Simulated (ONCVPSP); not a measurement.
**Fm: excitation energies, all-electron against ONCV**

fermium (Fm), optimised norm-conserving Vanderbilt (ONCV), made with ONCVPSP 4.0.1 (PBE, scalar-relativistic). Core [Xe] 4f14 5d10, reference 5f11 6s2 6p6 6d1 7s2. Waves: 6s+7s: rc 2.10 bohr, ncon 5, nbas 9, qcut 5 1/bohr, 2 projectors; 6p: rc 1.80 bohr, ncon 4, nbas 7, qcut 5.2 1/bohr, 1 projector; 6d: rc 3.95 bohr, ncon 4, nbas 9, qcut 4.6 1/bohr, 2 projectors, debl 3.2 Ha; 5f: rc 0.90 bohr, ncon 4, nbas 7, qcut 12.3 1/bohr, 2 projectors, debl 0.5 Ha. Local part: polynomial inside 0.80 bohr (lpopt 5, dvloc0 6 Ha). Core correction: Teter function, fcfact 2.75, rcfact 1.45.

Energies are relative to the spin-unpolarised reference configuration 5f11 6s2 6p6 6d1 7s2; without spin polarisation the order of configurations can differ from experiment. Not all tests gave a result: 1 of 4 tests not solved or not reliable.

```
valence configuration  charge  ΔE all-electron (eV)  error AE − PS (meV)
 5f12 6s2 6p6 6d0 7s2       0                -6.379                 -113
 5f12 6s2 6p6 6d0 7s1      +1                 0.356                 -111
 5f12 6s2 6p6 6d0 7s0      +2                12.987                 -103
```

Note: ghosts flagged at negative energy: s at -506.0 eV, p at -323.0 eV, d at -693.5 eV, f at -504.0 eV; no localised positive-energy state flagged. A true bound ghost makes a file unfit for plane-wave use.

Time and hardware: the ONCVPSP run behind this needed 5.2 s (wall time) on one thread (processor not recorded).
